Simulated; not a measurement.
The inner images of a band of CH7BFNO (12 atoms, charge 0, multiplicity 1) are given out of order.

Method: RKS PBE0/def2-SVP.

Image 0:

```xyz
12
Properties=species:S:1:pos:R:3
B 0.032 0.213 0.191
O -0.218 -0.550 1.357
H -1.146 -0.800 1.388
C 1.450 -0.038 -0.509
H 1.456 -1.048 -0.950
H 1.667 0.670 -1.328
H 2.289 -0.002 0.205
F -1.063 0.276 -0.679
N 0.080 1.847 0.755
H 0.289 2.506 0.006
H -0.824 2.092 1.161
H 0.790 1.935 1.481
```

Image 8:

```xyz
12
Properties=species:S:1:pos:R:3
B 0.162 0.839 -0.331
O -0.281 -0.610 2.130
H -1.036 -0.787 1.557
C 1.495 0.141 -0.761
H 1.597 -0.794 -0.185
H 1.465 -0.137 -1.827
H 2.394 0.749 -0.581
F -1.020 0.278 -0.674
N 0.087 2.024 0.424
H 0.906 2.560 0.675
H -0.791 2.494 0.603
H -0.178 0.347 2.046
```

Question: Put them in order from the first end to the last, with their energies above the first end.
A.
```xyz
12
Properties=species:S:1:pos:R:3
B 0.051 0.204 0.196
O -0.131 -0.570 1.370
H -1.045 -0.863 1.425
C 1.439 -0.007 -0.570
H 1.473 -1.031 -0.977
H 1.573 0.682 -1.422
H 2.312 0.096 0.096
F -1.084 0.239 -0.623
N 0.066 1.849 0.792
H 0.842 2.415 0.451
H -0.810 2.301 0.530
H 0.116 1.788 1.809
```
B.
```xyz
12
Properties=species:S:1:pos:R:3
B 0.107 0.457 0.052
O -0.165 -0.248 1.487
H -1.033 -0.673 1.464
C 1.494 0.013 -0.572
H 1.479 -1.056 -0.838
H 1.707 0.578 -1.494
H 2.339 0.167 0.119
F -1.032 0.232 -0.703
N 0.018 1.868 0.734
H 0.873 2.414 0.790
H -0.738 2.450 0.382
H -0.247 0.902 1.656
```
C.
```xyz
12
Properties=species:S:1:pos:R:3
B 0.160 0.799 -0.330
O -0.256 -0.531 2.169
H -1.058 -0.753 1.681
C 1.503 0.117 -0.755
H 1.493 -0.944 -0.463
H 1.607 0.148 -1.852
H 2.394 0.587 -0.314
F -1.014 0.246 -0.701
N 0.072 1.996 0.408
H 0.887 2.534 0.665
H -0.806 2.481 0.544
H -0.178 0.422 2.024
```
D.
```xyz
12
Properties=species:S:1:pos:R:3
B 0.144 0.763 -0.304
O -0.201 -0.469 2.119
H -1.015 -0.725 1.671
C 1.494 0.082 -0.708
H 1.399 -1.013 -0.725
H 1.768 0.403 -1.728
H 2.327 0.348 -0.040
F -1.030 0.210 -0.680
N 0.051 1.989 0.388
H 0.866 2.534 0.633
H -0.825 2.492 0.466
H -0.177 0.488 1.985
```
E.
```xyz
12
Properties=species:S:1:pos:R:3
B 0.076 0.271 0.137
O -0.112 -0.434 1.388
H -1.016 -0.756 1.447
C 1.473 -0.003 -0.582
H 1.500 -1.067 -0.866
H 1.632 0.586 -1.501
H 2.334 0.166 0.086
F -1.057 0.219 -0.676
N 0.022 1.855 0.767
H 0.883 2.398 0.776
H -0.749 2.417 0.409
H -0.185 1.452 1.693
```
F.
```xyz
12
Properties=species:S:1:pos:R:3
B 0.040 0.209 0.199
O -0.166 -0.556 1.374
H -1.086 -0.829 1.426
C 1.435 -0.026 -0.548
H 1.455 -1.048 -0.958
H 1.594 0.663 -1.397
H 2.302 0.059 0.128
F -1.082 0.258 -0.636
N 0.081 1.848 0.773
H 0.603 2.478 0.164
H -0.877 2.193 0.848
H 0.502 1.855 1.702
```
G.
```xyz
12
Properties=species:S:1:pos:R:3
B 0.135 0.649 -0.124
O -0.138 -0.351 1.732
H -1.032 -0.682 1.586
C 1.494 0.039 -0.618
H 1.427 -1.042 -0.805
H 1.748 0.526 -1.576
H 2.328 0.217 0.077
F -1.037 0.209 -0.660
N 0.041 1.935 0.534
H 0.870 2.493 0.686
H -0.789 2.495 0.380
H -0.247 0.615 1.865
```

Answer: F (+0.01 eV), A (+0.03 eV), E (+0.19 eV), B (+0.98 eV), G (+0.72 eV), D (+0.55 eV), C (+0.53 eV).

Run time: 6.3 min on 2 threads of Arm Neoverse V2, on a shared host, peak memory 0.22 GiB.
